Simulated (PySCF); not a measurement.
Caution: the restricted solution is unstable towards spin-unrestricted or complex orbitals, so a lower solution exists.

Z-matrix (Å, degrees):
```
C
C 1 1.3113
S 1 1.5688 2 179.99
```
Charge 0, multiplicity 1.

Problem. Give the dipole moment, HOMO, total energy, LUMO and HOMO–LUMO gap at the level PySCF with B3LYP-D3(BJ)/def2-TZVP.

Solution. 
```json
{
  "dipole_moment": "2.86 D",
  "HOMO": "-7.02 eV",
  "total_energy": "-474.2618 Ha",
  "LUMO": "-5.81 eV",
  "HOMO–LUMO gap": "1.22 eV"
}
```
